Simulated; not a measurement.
Results of a calculation; reference values are marked as such.
Mo3+, 39 electrons, occupied as [Kr] 4d2 5s1 (not the ground configuration). Level of theory: non-relativistic Kohn-Sham, PBEsol, spin-polarised, spherical densities, point nucleus; open shells are filled with parallel spins first (spin-orbit coupling, left out, can overturn this in heavy ions); relativity is left out, which matters for an element this heavy (a radial shooting solver on a logarithmic mesh with Libxc functionals).

Normalised radial functions P(r) = r R(r), r in bohr:

```
   r/bohr * 4s down, o 5s up (the largest magnitude, 1.06, reaches the edge; | marks zero, & curves that meet)
 0.001383                             o*
  0.00183                             |&
 0.002421                             |o*
 0.003204                             |o*
 0.004239                             |o *
 0.005608                             |o *
 0.007421                             | o *
 0.009897                             | o  *
   0.0131                             | o   *
  0.01733                             |  o  *
  0.02293                             | o   *
  0.03033                             | o *
  0.04014                             |o*
   0.0531                           *o|
  0.07083                       *  o  |
  0.09371                    *    o   |
    0.124                    *    o   |
   0.1641                         * o |
   0.2171                             | o   *
   0.2872                             |     o       *
     0.38                             |     o       *
   0.5069                             o *
   0.6707              *       o      |
   0.8874  *                o         |
    1.174   *                    o    |
    1.553            *                |      o
    2.055                      *      |                o
     2.72                           * |                 o
    3.627                             *           o
    4.799                             *   o
     6.35                             *o
    8.402                             &
```

4s down: eigenvalue -96.305 eV, 3 radial nodes at r = 0.0469, 0.186, 0.527 bohr, <r> = 1.11 bohr, 90 % of the charge inside 1.61 bohr. 5s up: eigenvalue -28.702 eV, 4 radial nodes at r = 0.0468, 0.185, 0.510, 1.32 bohr, <r> = 2.65 bohr, 90 % of the charge inside 3.77 bohr.

The run behind this took 0.24 s (wall time) on one thread of Arm Neoverse N1. The host was shared with other jobs, which can slow a run.
